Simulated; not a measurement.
**Nudged elastic band run: ClH7O2SiSn**

input.yaml

```yaml
crystal:
  periodic: [false, false, false]
  atoms:
    - { symbol: Sn, position_ang: [-0.496136, -0.312653, 0.070129] }
    - { symbol: Cl, position_ang: [-0.37417, -0.663942, 2.3809] }
    - { symbol: O, position_ang: [1.243881, 0.319649, -0.566733] }
    - { symbol: H, position_ang: [1.90267, -0.363187, -0.687239] }
    - { symbol: H, position_ang: [-1.689698, 0.794133, -0.356747] }
    - { symbol: O, position_ang: [-0.752889, -2.092355, -0.700918] }
    - { symbol: H, position_ang: [-0.817295, -2.798269, -0.059091] }
    - { symbol: Si, position_ang: [1.880621, 2.627724, 1.257587] }
    - { symbol: H, position_ang: [2.507834, 1.418052, 1.826037] }
    - { symbol: H, position_ang: [2.492555, 2.996917, -0.034314] }
    - { symbol: H, position_ang: [2.067479, 3.750485, 2.210795] }
    - { symbol: H, position_ang: [0.421046, 2.427245, 1.098694] }
basis:
  gaussian: { orbitals: def2-SVP }
hamiltonian:
  xc: { name: BHLYP }
  dispersion: d4
neb:
  order_check: false
  images: 7
  f_tol: 0.2
  max_iterations: 60
  final_atoms:
    - { symbol: Sn, position_ang: [0.37092668, 0.64120688, -0.32241961] }
    - { symbol: Cl, position_ang: [-0.61979236, 0.5106814, 3.1902507] }
    - { symbol: O, position_ang: [1.53396753, 0.01613312, -1.78952115] }
    - { symbol: H, position_ang: [1.12765781, -0.54073918, -2.45020429] }
    - { symbol: H, position_ang: [-1.14939263, 1.04147959, -0.99540773] }
    - { symbol: O, position_ang: [0.02282949, -1.0028464, 0.79512728] }
    - { symbol: H, position_ang: [-0.49020839, -1.71310244, 0.41359621] }
    - { symbol: Si, position_ang: [1.78851864, 2.17817181, 1.15478601] }
    - { symbol: H, position_ang: [2.4955116, 1.33631658, 2.1366257] }
    - { symbol: H, position_ang: [2.75619881, 2.85001519, 0.25909585] }
    - { symbol: H, position_ang: [0.91891696, 3.17915569, 1.79959258] }
    - { symbol: H, position_ang: [-0.36923614, -0.39267324, 2.24757844] }
  initial_path:
    images:
      - { positions_ang: [[-0.496136, -0.312653, 0.070129], [-0.37417, -0.663942, 2.3809], [1.243881, 0.319649, -0.566733], [1.90267, -0.363187, -0.687239], [-1.689698, 0.794133, -0.356747], [-0.752889, -2.092355, -0.700918], [-0.817295, -2.798269, -0.059091], [1.880621, 2.627724, 1.257587], [2.507834, 1.418052, 1.826037], [2.492555, 2.996917, -0.034314], [2.067479, 3.750485, 2.210795], [0.421046, 2.427245, 1.098694]] }
      - { positions_ang: [[-0.37217779, -0.2350821, 0.05344487], [-0.25361856, -0.52229614, 2.47558225], [1.38794753, 0.25901517, -0.60480365], [1.96689477, -0.48743979, -0.73578408], [-1.48813159, 0.94824296, -0.39090798], [-0.78987652, -1.97078551, -0.69320618], [-0.94068117, -2.62664849, -0.01880042], [1.76940826, 2.52696315, 1.1701408], [2.53157398, 1.50810145, 1.78526723], [2.33745736, 3.00281215, -0.08468499], [1.69613877, 3.57244915, 2.10024319], [0.54096295, 2.12846701, 1.38260896]] }
      - { positions_ang: [[-0.24821957, -0.1575112, 0.03676074], [-0.13306713, -0.38065029, 2.5702645], [1.53201406, 0.19838133, -0.6428743], [2.03111953, -0.61169258, -0.78432916], [-1.28656517, 1.10235291, -0.42506896], [-0.82686405, -1.84921603, -0.68549435], [-1.06406733, -2.45502798, 0.02149016], [1.65819553, 2.42620231, 1.08269459], [2.55531396, 1.5981509, 1.74449746], [2.18235972, 3.00870731, -0.13505598], [1.32479854, 3.39441329, 1.98969139], [0.66087991, 1.82968902, 1.66652392]] }
      - { positions_ang: [[-0.12426136, -0.0799403, 0.02007661], [-0.01251569, -0.23900443, 2.66494674], [1.6760806, 0.1377475, -0.68094495], [2.0953443, -0.73594536, -0.83287425], [-1.08499876, 1.25646287, -0.45922994], [-0.86385157, -1.72764654, -0.67778253], [-1.1874535, -2.28340747, 0.06178074], [1.54698279, 2.32544146, 0.99524839], [2.57905393, 1.68820035, 1.7037277], [2.02726208, 3.01460246, -0.18542697], [0.9534583, 3.21637744, 1.87913958], [0.78079686, 1.53091104, 1.95043888]] }
      - { positions_ang: [[-0.00030314, -0.0023694, 0.00339247], [0.10803575, -0.09735857, 2.75962899], [1.82014713, 0.07711366, -0.7190156], [2.15956907, -0.86019815, -0.88141933], [-0.88343234, 1.41057282, -0.49339093], [-0.90083909, -1.60607705, -0.6700707], [-1.31083967, -2.11178696, 0.10207132], [1.43577006, 2.22468061, 0.90780218], [2.60279391, 1.7782498, 1.66295793], [1.87216445, 3.02049762, -0.23579796], [0.58211807, 3.03834158, 1.76858778], [0.90071381, 1.23213305, 2.23435384]] }
      - { positions_ang: [[0.09250431, 0.15852467, -0.07806055], [-0.07392128, 0.05465142, 2.86728442], [1.74860223, 0.06186853, -0.98664199], [1.90159125, -0.78033341, -1.27361557], [-0.94992241, 1.31829951, -0.61889513], [-0.66992195, -1.45526939, -0.30377121], [-1.10568185, -2.01211583, 0.17995254], [1.5239572, 2.21305341, 0.96954814], [2.57597333, 1.66776649, 1.78137487], [2.09317304, 2.97787701, -0.11207451], [0.6663178, 3.07354511, 1.77633898], [0.58322632, 0.82593148, 2.23765999]] }
      - { positions_ang: [[0.18531177, 0.31941874, -0.15951357], [-0.25587831, 0.20666141, 2.97493985], [1.67705733, 0.04662339, -1.25426838], [1.64361344, -0.70046866, -1.66581181], [-1.01641248, 1.22602621, -0.74439933], [-0.4390048, -1.30446173, 0.06252829], [-0.90052403, -1.9124447, 0.25783377], [1.61214435, 2.20142621, 1.0312941], [2.54915276, 1.55728319, 1.89979181], [2.31418163, 2.9352564, 0.01164894], [0.75051752, 3.10874864, 1.78409018], [0.26573884, 0.4197299, 2.24096614]] }
      - { positions_ang: [[0.27811923, 0.48031281, -0.24096659], [-0.43783533, 0.35867141, 3.08259528], [1.60551243, 0.03137825, -1.52189476], [1.38563562, -0.62060392, -2.05800805], [-1.08290256, 1.1337529, -0.86990353], [-0.20808766, -1.15365406, 0.42882778], [-0.69536621, -1.81277357, 0.33571499], [1.70033149, 2.18979901, 1.09304005], [2.52233218, 1.44679988, 2.01820876], [2.53519022, 2.8926358, 0.1353724], [0.83471724, 3.14395216, 1.79184138], [-0.05174865, 0.01352833, 2.24427229]] }
      - { positions_ang: [[0.37092668, 0.64120688, -0.32241961], [-0.61979236, 0.5106814, 3.1902507], [1.53396753, 0.01613312, -1.78952115], [1.12765781, -0.54073918, -2.45020429], [-1.14939263, 1.04147959, -0.99540773], [0.02282949, -1.0028464, 0.79512728], [-0.49020839, -1.71310244, 0.41359621], [1.78851864, 2.17817181, 1.15478601], [2.4955116, 1.33631658, 2.1366257], [2.75619881, 2.85001519, 0.25909585], [0.91891696, 3.17915569, 1.79959258], [-0.36923614, -0.39267324, 2.24757844]] }
```

Command:

```bash
$ dft run input.yaml --threads 4 --pin off --max-ram 5120MiB --backend cpu --events-out ev --progress --plain --runs-dir out
```

Output, in part (warnings, iteration lines, the closing report on the highest movable image, with atoms numbered from 0):

```
NEB end point (image 0): max|allowed force component| = 1.967e-2 eV/Å (the criterion of neb.relax_end_points is 4.000e-2)
NEB end point (image 8): max|allowed force component| = 2.449e-2 eV/Å (the criterion of neb.relax_end_points is 4.000e-2)
NEB iter   1: max|band force component| = 2.827e1 eV/Å  barrier→ = 8.7547 eV  barrier← = 8.3234 eV  Δτ_max = 0.2000 Å  (230 SCF iters)
NEB iter   2: max|band force component| = 1.549e1 eV/Å  barrier→ = 3.8256 eV  barrier← = 3.3943 eV  Δτ_max = 0.2000 Å  (216 SCF iters)
NEB iter   3: max|band force component| = 6.723e0 eV/Å  barrier→ = 2.9075 eV  barrier← = 2.4763 eV  Δτ_max = 0.2000 Å  (204 SCF iters)
NEB iter   4: max|band force component| = 1.966e0 eV/Å  barrier→ = 2.6145 eV  barrier← = 2.1832 eV  Δτ_max = 0.2000 Å  (206 SCF iters)
NEB iter   5: max|band force component| = 5.982e-1 eV/Å  barrier→ = 2.4146 eV  barrier← = 1.9833 eV  Δτ_max = 0.2000 Å  (201 SCF iters)
NEB iter   6: max|band force component| = 1.169e0 eV/Å  barrier→ = 2.3005 eV  barrier← = 1.8693 eV  Δτ_max = 0.1005 Å  (206 SCF iters)
NEB iter   7: max|band force component| = 5.659e-1 eV/Å  barrier→ = 2.2713 eV  barrier← = 1.8400 eV  Δτ_max = 0.2000 Å  (196 SCF iters)
NEB iter   8: max|band force component| = 9.438e-1 eV/Å  barrier→ = 2.2279 eV  barrier← = 1.7967 eV  Δτ_max = 0.1017 Å  (195 SCF iters)
NEB iter   9: max|band force component| = 6.558e-1 eV/Å  barrier→ = 2.1044 eV  barrier← = 1.6731 eV  CI = image 4  Δτ_max = 0.1001 Å  (198 SCF iters)
NEB iter  10: max|band force component| = 5.931e-1 eV/Å  barrier→ = 2.0336 eV  barrier← = 1.6023 eV  CI = image 4  Δτ_max = 0.1992 Å  (193 SCF iters)
NEB iter  11: max|band force component| = 7.315e-1 eV/Å  barrier→ = 1.9641 eV  barrier← = 1.5328 eV  CI = image 4  Δτ_max = 0.1981 Å  (201 SCF iters)
NEB iter  12: max|band force component| = 1.034e0 eV/Å  barrier→ = 1.9761 eV  barrier← = 1.5449 eV  CI = image 4  Δτ_max = 0.1980 Å  (198 SCF iters)
NEB iter  13: max|band force component| = 1.257e0 eV/Å  barrier→ = 2.0036 eV  barrier← = 1.5723 eV  CI = image 4  Δτ_max = 0.2000 Å  (201 SCF iters)
NEB iter  14: max|band force component| = 1.146e0 eV/Å  barrier→ = 2.3011 eV  barrier← = 1.8698 eV  CI = image 4  Δτ_max = 0.2000 Å  (202 SCF iters)
NEB iter  15: max|band force component| = 6.715e-1 eV/Å  barrier→ = 2.5381 eV  barrier← = 2.1068 eV  CI = image 4  Δτ_max = 0.1993 Å  (202 SCF iters)
NEB iter  16: max|band force component| = 2.698e-1 eV/Å  barrier→ = 2.5447 eV  barrier← = 2.1134 eV  CI = image 4  Δτ_max = 0.1820 Å  (201 SCF iters)
NEB iter  17: max|band force component| = 1.777e-1 eV/Å  barrier→ = 2.4980 eV  barrier← = 2.0667 eV  CI = image 4  Δτ_max = 0.0000 Å  (389 SCF iters)
Total energy: -30425.06023798 eV, -1118.1003408992 hartree
Atom 0 at     0.065477     0.254064    -0.167921 Å, force    -0.037720    -0.039526    -0.010120 eV/Å
Atom 1 at    -0.645821    -0.029048     2.600989 Å, force    -0.010012     0.180020    -0.037565 eV/Å
Atom 2 at     1.752839     0.135996    -1.184115 Å, force    -0.106405     0.020627     0.025668 eV/Å
Atom 3 at     1.983216    -0.775522    -1.366151 Å, force     0.027191     0.000121    -0.016864 eV/Å
Atom 4 at    -1.131723     1.236977    -0.855513 Å, force     0.020598    -0.013600     0.027364 eV/Å
Atom 5 at    -0.398399    -1.646316    -0.098050 Å, force     0.132087     0.052054     0.029375 eV/Å
Atom 6 at    -0.722289    -1.876313     0.774243 Å, force    -0.007927    -0.019433    -0.037816 eV/Å
Atom 7 at     1.578251     2.202231     1.216010 Å, force    -0.050834    -0.044314     0.031002 eV/Å
Atom 8 at     2.839489     1.668072     1.758989 Å, force     0.005867    -0.015522    -0.012165 eV/Å
Atom 9 at     1.762948     2.839904    -0.103877 Å, force    -0.003239    -0.012372    -0.004704 eV/Å
Atom 10 at     0.924902     3.151969     2.139589 Å, force     0.030743     0.024784     0.033531 eV/Å
Atom 11 at     0.377008     0.941786     1.724906 Å, force    -0.000349    -0.132840    -0.027704 eV/Å
Dipole moment:     0.141253     0.335207    -0.201187 e Å
```

The forces met the threshold. The threshold of 0.2 eV/Å is loose, so the images may lie well off the minimum-energy path. Neighbouring images differ by up to 1.6 eV, so the band resolves the path poorly. The order of the point at the top wasn't checked. The orbitals stay closed-shell, which can raise the energy where a bond breaks towards radicals; this wasn't checked here.

Final band (atoms are numbered from 1 in the order of the input):

```csv
image,path coordinate (Å),energy (kcal/mol),Sn1–Cl2 (Å),Si8–H12 (Å),Sn1–Si8 (Å)
0,0.00,0.0,2.34,1.48,3.96
1,0.99,0.8,2.34,1.48,3.86
2,1.99,6.2,2.37,1.47,3.62
3,2.98,21.0,2.47,1.49,3.25
4,3.97,57.6,2.87,1.81,2.83
5,5.12,29.0,3.49,2.48,2.60
6,6.26,18.2,3.79,3.12,2.57
7,7.41,10.2,3.80,3.51,2.57
8,8.55,9.9,3.65,3.53,2.56
```

The run took 5.1 min on 4 threads of Arm Neoverse V2, with other jobs on the host, peak memory 0.37 GiB.
